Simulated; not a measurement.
Results at the PBE0-D4/def2-TZVP geometry: HOMO energy (ωB97M-V/def2-TZVPP) -9.83 eV; size of the dipole moment (PBE/def2-TZVPP) 1.76 D; HOMO energy (B3LYP/def2-TZVPP) -7.39 eV.

Each molecule was computed in one conformer, which needn't be the lowest.

Q: Which molecule gave them?
A. `[CH3][GeH2][SiH2]P`
B. `[F][AlH][SbH2]`
C. `BrC1B[SiH2]1`
D. `FC1(S)OB1Cl`

A: D. The others give `[CH3][GeH2][SiH2]P`: -9.62, 1.07, -7.32; `BrC1B[SiH2]1`: -9.09, 2.01, -6.85; `[F][AlH][SbH2]`: -9.11, 1.35, -6.99.

B3LYP here is the variant with VWN-RPA as its local correlation; programs differ in this.

Wall times of runs on species here: PBE0-D4/def2-TZVP vibrational analysis (3 runs), 1.7 to 6.5 min each. They ran on 2 to 4 threads of Arm Neoverse N1 or Intel Xeon Platinum 8259CL (where recorded). Some shared hosts; development build.
